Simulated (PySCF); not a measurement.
**Polarisability and C₆ of At (astatine, neutral)**

[Xe] 4f14 5d10 6s2 6p5, 2P determinant. Computed with PySCF 2.14 in aug-cc-pVTZ-DK3 (9s8p6d3f, 84 functions), with the spin-free X2C one-electron Hamiltonian (Gaussian nucleus). Coupled (time-dependent) response in atomic units; α is the mean over directions.

```csv
method,mean α (bohr³),"α xx, yy, zz",C₆ (like pair),S(−4)
PBE0,39.78,"35.63, 41.86, 41.86",485.9,313.2
```

S(−4) is the Cauchy moment in α(ω) = α(0) + S(−4) ω² + …

Reference α: 42 ± 4 bohr³ (recommended; Schwerdtfeger and Nagle, table of static dipole polarizabilities (2023 update)). Published C₆: 351.0 (Gould and Bucko (2016)).

Spin-orbit coupling is absent.

α(iu) at PBE0:

```json
{"u (hartree)": "0", "α(iu) (bohr³)": "39.78"}
{"u (hartree)": "0.0500", "α(iu) (bohr³)": "39.02"}
{"u (hartree)": "0.100", "α(iu) (bohr³)": "36.95"}
{"u (hartree)": "0.200", "α(iu) (bohr³)": "30.88"}
{"u (hartree)": "0.300", "α(iu) (bohr³)": "24.77"}
{"u (hartree)": "0.500", "α(iu) (bohr³)": "15.98"}
{"u (hartree)": "0.750", "α(iu) (bohr³)": "10.05"}
{"u (hartree)": "1.00", "α(iu) (bohr³)": "6.913"}
{"u (hartree)": "1.50", "α(iu) (bohr³)": "3.931"}
{"u (hartree)": "2.00", "α(iu) (bohr³)": "2.588"}
{"u (hartree)": "3.00", "α(iu) (bohr³)": "1.394"}
{"u (hartree)": "5.00", "α(iu) (bohr³)": "0.5954"}
```

A single London oscillator, α(iu) = α/(1 + u²/ω²), gives C₆ = (3/4) ω α². Matching the computed C₆ needs ω = 4 × 485.9 / (3 × 39.78²) = 0.409 hartree.

The components differ because the open shell of this determinant is not spherical; for a pure term their mean is the scalar polarisability.

Spin-orbit coupling, absent here, splits the open shell strongly.
